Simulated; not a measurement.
Reactions of CH5ClFPSi (`C[Si](F)(P)Cl`).

Program: an electronic-structure code. Geometries: PBE0-D4/def2-TZVP. ΔE: electronic, gas phase. CCSD(T)/CBS adds triple-zeta CCSD(T) − MP2 to the extrapolated MP2 energy (def2 sets, frozen cores). This one scheme is used for every species. DFT in def2-TZVPP. For Ge, Se outer-core shells are correlated without core-valence functions, which leaves a few kJ/mol of doubt a bond. Scalar relativity is left out up to krypton. One conformer a species, not always the lowest.

```
                                                                   reaction  CCSD(T)/CBS(def2) (kJ/mol)
                           `C[Si](F)(P)Cl` + `OCS` → `OCSP` + `C[SiH](F)Cl`                           ?
    `C[Si](F)(P)Cl` + `C[SiH](O)[SeH]` → `C[SiH](O)P` + `C[Si](F)(Cl)[SeH]`                          11
                         `C[Si](F)(P)Cl` + `CNC` → `CN(C)P` + `C[SiH](F)Cl`                          37
                               `C[Si](F)(P)Cl` + H₂S → `PS` + `C[SiH](F)Cl`                           ?
            `C[Si](F)(P)Cl` + `C[SiH2]C#N` → `C[Si](F)(Cl)C#N` + `C[SiH2]P`                          11
                              `C[Si](F)(P)Cl` + BH₃ → `B[Si](C)(F)Cl` + PH₃                          40
`C[Si](F)(P)Cl` + `[CH3][AlH][SiH3]` → `[SiH3][AlH][PH2]` + `C[Si](C)(F)Cl`                         -47
  `C[Si](F)(P)Cl` + `[BH2][GeH2][CH3]` → `C[Si](C)(F)P` + `[BH2][GeH2][Cl]`                          15
                               `C[Si](F)(P)Cl` + NH₃ → `C[Si](N)(F)P` + HCl                          38
      `C[Si](F)(P)Cl` + `CC[SiH2][SeH]` → `CC[SiH2]P` + `C[Si](F)(Cl)[SeH]`                           ?
```

Question: Fill in the missing values. (Best estimate.)

Answer: The calculation gave: `C[Si](F)(P)Cl` + `OCS` → `OCSP` + `C[SiH](F)Cl`: +3.1 kJ/mol; `C[Si](F)(P)Cl` + H₂S → `PS` + `C[SiH](F)Cl`: +17.7 kJ/mol; `C[Si](F)(P)Cl` + `CC[SiH2][SeH]` → `CC[SiH2]P` + `C[Si](F)(Cl)[SeH]`: +1.5 kJ/mol.

Largest T1 diagnostic: 0.014, for `[SiH3][AlH][PH2]`.

Wall-clock times of runs on species here (2 to 13 atoms): PBE0-D4/def2-TZVPP single point (28 runs), 0.2 to 7.5 s each on 2 to 4 threads; PBE0-D4/def2-TZVP vibrational analysis (24 runs), 1.5 s to 5.4 min each on 2 to 4 threads, plus one NVIDIA H100 GPU for one of the runs. They ran on various AMD EPYC, Arm Neoverse and Intel Xeon processors (where recorded). Some hosts and some GPUs were shared, so the times are rough. The program was a development build.
